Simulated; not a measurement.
Reaction (ligand exchange at a B–C bond): `FBC1(F)C=N1` + `OCS` → `FBOCS` + `FC1C=N1`

Computed with an electronic-structure code on PBE0-D4/def2-TZVP structures; ΔE is electronic, products minus reactants. CCSD(T)/CBS is the MP2 limit (def2-TZVPP, def2-QZVPP) plus CCSD(T) − MP2 in def2-TZVPP, frozen cores. Functionals use def2-TZVPP. B3LYP here is the variant with VWN-RPA as its local correlation; programs differ in this. HSE06 is defined as in plane-wave codes. One conformer a species, not always the lowest.

`FBC1(F)C=N1`:

Z-matrix (Å, degrees):
```
C
B 1 1.550
C 1 1.443 2 124.6
F 1 1.366 2 116.7 3 -159.3
N 1 1.515 2 118.9 3 59.0
F 2 1.315 1 119.8 3 155.1
H 2 1.196 1 120.8 3 -24.4
H 3 1.082 1 150.9 2 -86.7
```

`OCS`:

Z-matrix (Å, degrees):
```
C
S 1 1.793
O 1 1.405 2 110.6
H 1 1.095 2 109.2 3 123.4
H 1 1.097 2 104.5 3 -120.8
H 2 1.343 1 96.4 3 -70.0
H 3 0.962 1 108.1 2 177.5
```

`FBOCS`:

Z-matrix (Å, degrees):
```
C
S 1 1.802
O 1 1.407 2 113.7
H 1 1.093 2 105.1 3 -122.2
H 1 1.088 2 110.0 3 120.5
H 2 1.343 1 96.3 3 -68.5
B 3 1.347 1 120.9 2 -90.2
F 7 1.321 3 117.3 1 177.6
H 7 1.197 3 122.9 1 -3.5
```

`FC1C=N1`:

```xyz
6

F    -1.669   -0.082   -0.189
C    -0.405    0.404   -0.050
C     0.660   -0.495    0.213
N     0.596   -0.120   -0.989
H    -0.426    1.461    0.187
H     1.244   -1.168    0.828
```

```json
{"level": "LDA (SPW92)", "ΔE (kJ/mol)": "-142.6", "difference from CCSD(T)/CBS": "-1.6"}
{"level": "PBE-D4", "ΔE (kJ/mol)": "-134.9", "difference from CCSD(T)/CBS": "6.1"}
{"level": "revPBE-D4", "ΔE (kJ/mol)": "-132.0", "difference from CCSD(T)/CBS": "9.0"}
{"level": "BLYP-D4", "ΔE (kJ/mol)": "-138.8", "difference from CCSD(T)/CBS": "2.2"}
{"level": "r2SCAN-D4", "ΔE (kJ/mol)": "-141.1", "difference from CCSD(T)/CBS": "-0.1"}
{"level": "B97M-V", "ΔE (kJ/mol)": "-142.8", "difference from CCSD(T)/CBS": "-1.8"}
{"level": "PBE0-D4", "ΔE (kJ/mol)": "-139.8", "difference from CCSD(T)/CBS": "1.2"}
{"level": "B3LYP-D4", "ΔE (kJ/mol)": "-143.3", "difference from CCSD(T)/CBS": "-2.3"}
{"level": "r2SCANh-D4", "ΔE (kJ/mol)": "-142.7", "difference from CCSD(T)/CBS": "-1.7"}
{"level": "r2SCAN0-D4", "ΔE (kJ/mol)": "-144.9", "difference from CCSD(T)/CBS": "-3.9"}
{"level": "HSE06-D4", "ΔE (kJ/mol)": "-139.7", "difference from CCSD(T)/CBS": "1.3"}
{"level": "BHLYP-D4", "ΔE (kJ/mol)": "-149.5", "difference from CCSD(T)/CBS": "-8.5"}
{"level": "CAM-B3LYP-D4", "ΔE (kJ/mol)": "-147.9", "difference from CCSD(T)/CBS": "-6.9"}
{"level": "ωB97X-V", "ΔE (kJ/mol)": "-142.7", "difference from CCSD(T)/CBS": "-1.7"}
{"level": "ωB97M-V", "ΔE (kJ/mol)": "-142.7", "difference from CCSD(T)/CBS": "-1.7"}
{"level": "B2PLYP", "ΔE (kJ/mol)": "-144.8", "difference from CCSD(T)/CBS": "-3.8"}
{"level": "PBE-QIDH", "ΔE (kJ/mol)": "-144.6", "difference from CCSD(T)/CBS": "-3.6"}
{"level": "PBE", "ΔE (kJ/mol)": "-134.9", "difference from CCSD(T)/CBS": "6.1"}
{"level": "revPBE", "ΔE (kJ/mol)": "-132.2", "difference from CCSD(T)/CBS": "8.8"}
{"level": "BLYP", "ΔE (kJ/mol)": "-138.9", "difference from CCSD(T)/CBS": "2.1"}
{"level": "r2SCAN", "ΔE (kJ/mol)": "-141.0", "difference from CCSD(T)/CBS": "0.0"}
{"level": "PBE0", "ΔE (kJ/mol)": "-139.8", "difference from CCSD(T)/CBS": "1.2"}
{"level": "B3LYP", "ΔE (kJ/mol)": "-143.3", "difference from CCSD(T)/CBS": "-2.3"}
{"level": "r2SCANh", "ΔE (kJ/mol)": "-142.6", "difference from CCSD(T)/CBS": "-1.6"}
{"level": "r2SCAN0", "ΔE (kJ/mol)": "-144.8", "difference from CCSD(T)/CBS": "-3.8"}
{"level": "HSE06", "ΔE (kJ/mol)": "-139.6", "difference from CCSD(T)/CBS": "1.4"}
{"level": "BHLYP", "ΔE (kJ/mol)": "-149.4", "difference from CCSD(T)/CBS": "-8.4"}
{"level": "CAM-B3LYP", "ΔE (kJ/mol)": "-147.8", "difference from CCSD(T)/CBS": "-6.8"}
{"level": "LC-ωPBE", "ΔE (kJ/mol)": "-144.1", "difference from CCSD(T)/CBS": "-3.1"}
{"level": "RPA@PBE/def2-TZVPP", "ΔE (kJ/mol)": "-141.7", "difference from CCSD(T)/CBS": "-0.7"}
{"level": "MP2/def2-SVP", "ΔE (kJ/mol)": "-160.9", "difference from CCSD(T)/CBS": "-19.9"}
{"level": "CCSD/def2-SVP", "ΔE (kJ/mol)": "-160.4", "difference from CCSD(T)/CBS": "-19.4"}
{"level": "CCSD(T)/def2-SVP", "ΔE (kJ/mol)": "-159.7", "difference from CCSD(T)/CBS": "-18.7"}
{"level": "SCS-MP2/def2-TZVPP", "ΔE (kJ/mol)": "-145.4", "difference from CCSD(T)/CBS": "-4.4"}
{"level": "CCSD/def2-TZVPP", "ΔE (kJ/mol)": "-146.0", "difference from CCSD(T)/CBS": "-5.0"}
{"level": "CCSD(T)/def2-TZVPP", "ΔE (kJ/mol)": "-144.6", "difference from CCSD(T)/CBS": "-3.6"}
{"level": "HF/def2-QZVPP", "ΔE (kJ/mol)": "-155.1", "difference from CCSD(T)/CBS": "-14.1"}
{"level": "SCS-MP2/def2-QZVPP", "ΔE (kJ/mol)": "-143.6", "difference from CCSD(T)/CBS": "-2.6"}
{"level": "HF/CBS(def2)", "ΔE (kJ/mol)": "-155.1", "difference from CCSD(T)/CBS": "-14.1"}
{"level": "CCSD/CBS(def2)", "ΔE (kJ/mol)": "-142.5", "difference from CCSD(T)/CBS": "-1.5"}
{"level": "CCSD(T)/CBS", "ΔE (kJ/mol)": "-141.0", "difference from CCSD(T)/CBS": "0"}
```

(1) What do rigid-rotor, harmonic-oscillator terms from PBE0-D4/def2-TZVP frequencies (298.15 K, 1 bar) make of the CCSD(T)/CBS value? (Best estimate.)

Largest T1 diagnostic among the species: 0.013.

## Answers

(1) Computed: ΔZPE = +5.3 kJ/mol, ΔH = -137.1 kJ/mol, ΔS = -4 J/(mol·K), ΔG = -135.9 kJ/mol.

From r2SCAN to r2SCAN0 (25 % exact exchange), in def2-TZVPP and without D4, ΔE moves by −3.7 kJ/mol. Leaving LDA and LC-ωPBE aside and taking each functional with its dispersion term where it has one, the values spread over 17.5 kJ/mol, from BHLYP-D4 to revPBE-D4. LDA lies −7.8 kJ/mol from PBE without D4.

CCSD(T)/CBS has its own doubt, a few kJ/mol and more with outer-core shells, so smaller differences from it don't rank the levels.

Wall times of runs on species here (6 to 9 atoms): BLYP-D4/def2-TZVPP single point (4 runs), 0.95 to 4.3 s each; PBE0-D4/def2-TZVPP single point (4 runs), 1.2 to 6 s each; B3LYP-D4/def2-TZVPP single point (4 runs), 1.6 to 9 s each; CCSD(T)/def2-SVP single point (4 runs), 0.7 to 7 s each; wB97M-V/def2-TZVPP single point (4 runs), 3.8 to 17 s each; PBE0-D4/def2-TZVP vibrational analysis (4 runs), 35 s to 5.4 min each. They ran on 2 threads of various Arm Neoverse and Intel Xeon processors. The hosts were shared with other jobs. The program was a development build.
